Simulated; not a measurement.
Species: Rh36+. Configuration: [He] 2s2 2p5 (the NIST ground configuration). All-electron calculation, Dirac Kohn-Sham, PBE, spin-unpolarised, spherical densities, finite nucleus; open shells fill j = l - 1/2 first; Fermi nuclear charge, rms radius 4.4945 fm. Program: a radial shooting solver on a logarithmic mesh with Libxc functionals.

Unscreened Slater integrals over Kohn-Sham orbitals (cm^-1). Large and small components are both included.

integral           value
F0(2p3/2,2p3/2)  1651500
F2(2p3/2,2p3/2)   789260
F0(2p3/2,2p1/2)  1683100
G2(2p3/2,2p1/2)   784320
F0(2p3/2,2s1/2)  1522600
G1(2p3/2,2s1/2)   858740
F0(2p3/2,1s1/2)  2238500
G1(2p3/2,1s1/2)   408490
F0(2p1/2,2p1/2)  1717200
F0(2p1/2,2s1/2)  1546300
G1(2p1/2,2s1/2)   848100
F0(2p1/2,1s1/2)  2343500
G1(2p1/2,1s1/2)   428230
F0(2s1/2,2s1/2)  1440900
F0(2s1/2,1s1/2)  2037000
G0(2s1/2,1s1/2)   212510
F0(1s1/2,1s1/2)  6349400

Timing: the run behind this needed 0.03 s on one thread (processor not recorded).
